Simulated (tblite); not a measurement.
Compound: C₅H₁₅NSi₂.
SMILES with atom numbers: `[CH3:1][CH:2]([CH3:3])[N:4]1[SiH2:5][CH2:6][CH2:7][SiH2:8]1` (hydrogens: H9, H10, H11 on C1; H12 on C2; H13, H14, H15 on C3; H16, H17 on Si5; H18, H19 on C6; H20, H21 on C7; H22, H23 on Si8)

Cartesian coordinates in Å at the GFN2-xTB level; atoms count from 1:
```
atom  x, y, z in Å
C1    -2.2922   -0.1415    0.8497
C2    -1.4565   -0.3661   -0.4104
C3    -1.9144    0.5596   -1.5321
N4    -0.0461   -0.2032   -0.1309
Si5    0.9457   -1.5898    0.1913
C6     2.6154   -0.6970    0.2960
C7     2.3666    0.7345    0.7787
Si8    0.7239    1.3433    0.0476
H9    -3.3441   -0.3304    0.6493
H10   -2.1757    0.8833    1.1925
H11   -1.9572   -0.8125    1.6365
H12   -1.6063   -1.4034   -0.7368
H13   -2.9440    0.3397   -1.8041
H14   -1.8468    1.5959   -1.2125
H15   -1.2827    0.4248   -2.4058
H16    0.8446   -2.5437   -0.9199
H17    0.5693   -2.2649    1.4440
H18    3.0675   -0.6681   -0.6963
H19    3.3263   -1.2110    0.9427
H20    3.2032    1.3850    0.5243
H21    2.2966    0.7370    1.8672
H22    0.0035    2.2409    0.9615
H23    0.8989    2.0147   -1.2494
```

Level: GFN2-xTB in tblite, geometry and Hessian alike; calculated harmonic values, unscaled, isolated species. Against measured fundamentals such values can be off by several per cent, at times by over 20. Modes of hydrogen on silicon can be 10 to 20 % off. One conformer, not necessarily the lowest.

Harmonic wavenumbers (cm⁻¹): 44.0, 69.0, 147.0, 153.8, 184.0, 212.0, 244.0, 264.7, 368.2, 380.4, 411.4, 473.5, 484.3, 514.3, 543.6, 560.9, 586.2, 653.8, 683.2, 698.2, 772.7, 790.9, 807.6, 813.3, 833.1, 914.3, 937.6, 955.5, 974.0, 1055.6, 1065.6, 1067.1, 1140.4, 1145.5, 1175.0, 1216.0, 1274.1, 1290.0, 1324.2, 1344.0, 1390.9, 1405.4, 1484.3, 1490.1, 1491.9, 1493.5, 1503.7, 1504.2, 2171.0, 2179.3, 2210.7, 2222.2, 2891.2, 2963.0, 2976.6, 2985.1, 2995.5, 3027.8, 3033.0, 3037.8, 3041.9, 3044.9, 3045.2.

A = 2193, B = 1093, C = 884.3 MHz; mass 145.074 u (most abundant isotopes); point group C1, symmetry number 1.

Question: Zero-point energy?

Answer: ½Σν̃ = 41081 cm⁻¹ = 117.46 kcal/mol.

Question: Give the ideal-gas entropy at 400 K and 1 bar in the rigid-rotor, harmonic-oscillator model (classical rotation).

Answer: Translation 42.31, rotation 30.28, vibration 44.83: S = 117.4 cal/(mol K).

Question: And Cp and H(400 K) − H(0)?

Answer: Cp = 57.76 cal/(mol K), of which vibrations give 49.81 (their classical limit is 63 R = 125.2); H(400 K) − H(0) = 12.91 kcal/mol without the zero-point energy, 9.73 from vibrations.

Question: Blend soft modes into free rotors: weight 1/[1 + (100 cm⁻¹/ν̃)⁴] for the oscillator and the rest for a rotor with moment μB/(μ + B), μ = h/(8π²ν), B = 10⁻⁴⁴ kg m². What vibrational entropy results?

Answer: 42.00 cal/(mol K) in place of 44.83, which changes −T·S at 400 K by +1.13 kcal/mol.

Question: Which modes carry the vibrational entropy at 400 K?

Answer: 44.0 cm⁻¹: 5.65; 69.0 cm⁻¹: 4.76; 147.0 cm⁻¹: 3.28; 153.8 cm⁻¹: 3.19; 184.0 cm⁻¹: 2.84; 212.0 cm⁻¹: 2.57 cal/(mol K); the other 57 give 22.53 together.

Hindered rotation and anharmonicity are outside this model. Other conformers, if any are populated, would add a mixing term that is left out. The structure is chiral; the term R ln 2 for an equal mix with its mirror image is left out.

Time and hardware: the GFN2-xTB harmonic vibrations run behind this (23 atoms in its input) took 2.1 s of wall time on one thread of Arm Neoverse N1, with a peak memory of 0.18 GiB. The host was shared with other jobs.
